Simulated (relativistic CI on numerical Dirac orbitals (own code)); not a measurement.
## Electric-dipole transitions in Mc LVII

These numbers are calculated, not measured: Dirac-Coulomb-Breit CI, KLI orbitals optimised for each configuration, model QED, unscaled Slater integrals (own radial code, finite nucleus).

CI space (outside the closed core [Ar] 3d10): 4s²4p⁶4d¹⁰4f¹³, 4s²4p⁶4d⁹4f¹⁴, 4s²4p⁶4d¹⁰4f¹²5s, 4s²4p⁶4d¹⁰4f¹¹5s², 4s²4p⁵4d¹⁰4f¹⁴, 4s²4p⁶4d¹⁰4f¹²5p, 4s²4p⁶4d¹⁰4f¹¹5s5p, 4s²4p⁶4d⁹4f¹³5s, 4s²4p⁶4d⁹4f¹²5s², 4s²4p⁶4d¹⁰4f¹²5d, 4s²4p⁶4d⁸4f¹⁴5s, 4s²4p⁶4d¹⁰4f¹¹5s5d, 4s²4p⁶4d¹⁰4f¹¹5p², 4s4p⁶4d¹⁰4f¹⁴, 4s²4p⁶4d⁹4f¹²5s5p, 4s²4p⁶4d⁹4f¹³5p, 4s²4p⁶4d¹⁰4f¹²5f, 4s²4p⁶4d⁸4f¹⁴5p, 4s²4p⁶4d¹⁰4f¹¹5p5d, 4s²4p⁶4d⁸4f¹³5s², 4s²4p⁶4d¹⁰4f¹²6s, 4s²4p⁶4d¹⁰4f¹²5g, 4s²4p⁶4d⁹4f¹²5p², 4s²4p⁵4d¹⁰4f¹²5s², 4s²4p⁶4d⁸4f¹⁴5d, 4s²4p⁶4d⁹4f¹³5d, 4s²4p⁶4d¹⁰4f¹¹5d², 4s²4p⁶4d¹⁰4f¹²6p, 4s²4p⁵4d⁹4f¹⁴5s, 4s²4p⁵4d¹⁰4f¹³5s, 4s²4p⁶4d¹⁰4f¹²6d, 4s²4p⁶4d⁹4f¹³6s, 4s²4p⁶4d¹⁰4f¹²7s, 4p⁶4d¹⁰4f¹⁴5s. Levels of other configurations are missing.

| λ vac (Å) | Lower | Upper | A (s⁻¹) | log gf | S velocity/length |
| --- | --- | --- | --- | --- | --- |
| 18.812 | 4s²4p⁶4d¹⁰4f¹²5s ²I13/2 [18] | 4s²4p⁶4d⁹4f¹³5s ²H°11/2 [378] | 1.02e+13 | 0.81 | 0.89 |
| 21.819 | 4s²4p⁶4d¹⁰4f¹²5p ⁴G°11/2 [28] | 4s²4p⁶4d⁹4f¹³5p ⁴F9/2 [312] | 1.28e+13 | 0.96 | 0.92 |
| 21.925 | 4s²4p⁶4d¹⁰4f¹²5p ²I°13/2 [29] | 4s²4p⁶4d⁹4f¹³5p ²H11/2 [308] | 9.40e+12 | 0.91 | 0.91 |
| 21.942 | 4s²4p⁶4d¹⁰4f¹²5s ²H11/2 [4] | 4s²4p⁶4d⁹4f¹³5s ²G°9/2 [134] | 9.61e+12 | 0.84 | 0.90 |
| 21.984 | 4s²4p⁶4d¹⁰4f¹²5s ⁴H13/2 [3] | 4s²4p⁶4d⁹4f¹³5s ⁴G°11/2 [125] | 8.50e+12 | 0.87 | 0.90 |
| 22.044 | 4s²4p⁶4d¹⁰4f¹²5s ⁴F9/2 [5] | 4s²4p⁶4d⁹4f¹³5s ⁴D°7/2 [126] | 5.47e+12 | 0.50 | 0.92 |
| 22.388 | 4s²4p⁶4d¹⁰4f¹³ ²F°7/2 [1] | 4s²4p⁶4d⁹4f¹⁴ ²D5/2 [26] | 4.53e+12 | 0.31 | 0.73 |
| 22.876 | 4s²4p⁶4d¹⁰4f¹²5s ⁴F9/2 [5] | 4s²4p⁶4d⁹4f¹³5s ⁴F°9/2 [114] | 3.79e+12 | 0.47 | 0.98 |
| 23.453 | 4s²4p⁶4d¹⁰4f¹²5p ²I°13/2 [29] | 4s²4p⁶4d¹⁰4f¹²5d ²K15/2 [252] | 7.04e+12 | 0.97 | 1.03 |
| 26.254 | 4s²4p⁶4d¹⁰4f¹²5s ⁴H13/2 [3] | 4s²4p⁶4d¹⁰4f¹²5p ⁴H°13/2 [60] | 3.16e+12 | 0.66 | 0.97 |
| 26.274 | 4s²4p⁶4d¹⁰4f¹²5s ⁴F9/2 [5] | 4s²4p⁶4d¹⁰4f¹²5p ⁴G°11/2 [61] | 3.27e+12 | 0.61 | 1.01 |
| 26.299 | 4s²4p⁶4d¹⁰4f¹²5s ²D5/2 [7] | 4s²4p⁶4d¹⁰4f¹²5p ²F°7/2 [67] | 4.79e+12 | 0.60 | 0.99 |
| 26.389 | 4s²4p⁶4d¹⁰4f¹²5s ²H11/2 [4] | 4s²4p⁶4d¹⁰4f¹²5p ⁴H°13/2 [60] | 2.04e+12 | 0.47 | 1.02 |
| 26.441 | 4s²4p⁶4d¹⁰4f¹²5s ²G9/2 [13] | 4s²4p⁶4d¹⁰4f¹²5p ²I°11/2 [80] | 4.27e+12 | 0.73 | 1.02 |
| 26.493 | 4s²4p⁶4d¹⁰4f¹²5s ⁴H13/2 [3] | 4s²4p⁶4d¹⁰4f¹²5p ⁴I°15/2 [53] | 5.38e+12 | 0.96 | 1.03 |
| 26.498 | 4s²4p⁶4d¹⁰4f¹²5s ⁴H11/2 [10] | 4s²4p⁶4d¹⁰4f¹²5p ⁴I°13/2 [74] | 5.34e+12 | 0.90 | 1.03 |
| 26.565 | 4s²4p⁶4d¹⁰4f¹²5s ²H11/2 [4] | 4s²4p⁶4d¹⁰4f¹²5p ⁴G°11/2 [56] | 2.10e+12 | 0.43 | 0.97 |
| 26.573 | 4s²4p⁶4d¹⁰4f¹²5s ⁴F9/2 [5] | 4s²4p⁶4d¹⁰4f¹²5p ⁴G°11/2 [56] | 2.13e+12 | 0.43 | 1.01 |
| 26.576 | 4s²4p⁶4d¹⁰4f¹²5s ²I13/2 [18] | 4s²4p⁶4d¹⁰4f¹²5p ²K°15/2 [93] | 5.34e+12 | 0.96 | 1.04 |
| 26.611 | 4s²4p⁶4d¹⁰4f¹²5s ²H11/2 [4] | 4s²4p⁶4d¹⁰4f¹²5p ²G°9/2 [54] | 3.85e+12 | 0.61 | 0.93 |

Terms are leading LS components. Brackets give the number of a level in order of energy, since labels repeat. The list gives strong lines, with weight on those to low levels, among the lowest 400 of 9997 levels, so that lines to higher ones, which can be the strongest, are missing. Levels whose partners in the same complex of configurations lie outside the list can be far off, and so can their lines. Rates are taken at the computed energies, electric ones in the length gauge. A velocity-to-length ratio far from 1 marks an uncertain rate.

At this charge energies of transitions that change n are usually good to better than 1 %, and those within a shell (Δn = 0) to a few per cent.

(1) From the table, what is the radiative lifetime of 4s²4p⁶4d¹⁰4f¹²5p ⁴H°13/2?

## Answers

(1) The listed rates from this level add up to about 5.19e+12 s⁻¹, 100 % of its decay; with all channels τ = 1.92e-13 s.

LS names give the leading component of a level, which can be under half, so a name can repeat, a term be missing and a line seem to break the LS rules.

Timing: the run behind this took 11 s of wall time on one thread (processor not recorded).
